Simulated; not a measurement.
Program: an electronic-structure code. Geometries: PBE0-D4/def2-TZVP. ΔE: electronic, gas phase. CCSD(T)/CBS is the MP2 limit (def2-TZVPP, def2-QZVPP) plus CCSD(T) − MP2 in def2-TZVPP, frozen cores. This one scheme is used for every species. Functionals use def2-TZVPP. HSE06 is defined as in plane-wave codes. Elements past krypton have def2 core potentials. For Zr outer-core shells are correlated without core-valence functions, which leaves a few kJ/mol of doubt a bond.

Reaction (ligand exchange at a Zr–Cl bond): `C#[C][Zr]([Cl])([Cl])[Cl]` + H–F → `C#[C][Zr]([F])([Cl])[Cl]` + HCl

| level | ΔE (kcal/mol) |
| --- | --- |
| revPBE-D4 | -4.9 |
| HSE06-D4 | -3.3 |
| PBE-QIDH | -2.7 |
| PBE | -5.8 |
| r2SCANh | -4.8 |
| RPA@PBE/def2-TZVPP | -4.5 |
| CCSD/def2-TZVPP | -4.2 |
| HF/CBS(def2) | -5.4 |

What does CCSD(T)/CBS give? (An estimate is asked.)

The calculation gave: -2.6 kcal/mol. The listed levels differ from it by -2.3, -0.7, -0.1, -3.2, -2.2, -1.9, -1.6, -2.8 kcal/mol.

Largest T1 diagnostic among the species: 0.016.

From PBE to PBE0 (25 % exact exchange), in def2-TZVPP and without D4, ΔE moves by +1.5 kcal/mol. At CCSD(T), def2-SVP lies −4.1 kcal/mol from the extrapolated value and def2-TZVPP −0.9 kcal/mol.

CCSD(T)/CBS has its own doubt, a few kJ/mol and more with outer-core shells, so smaller differences from it don't rank the levels.

Wall-clock times of runs on species here (2 to 7 atoms): CCSD(T)/def2-QZVPP single point (2 runs), 0.75 to 0.95 s each on 2 threads; CCSD(T)/def2-TZVPP single point (4 runs), 0.25 s to 5.7 min each on 2 to 4 threads. The processor was Arm Neoverse V1 (where recorded). Some hosts were shared with other jobs. The program was a development build.
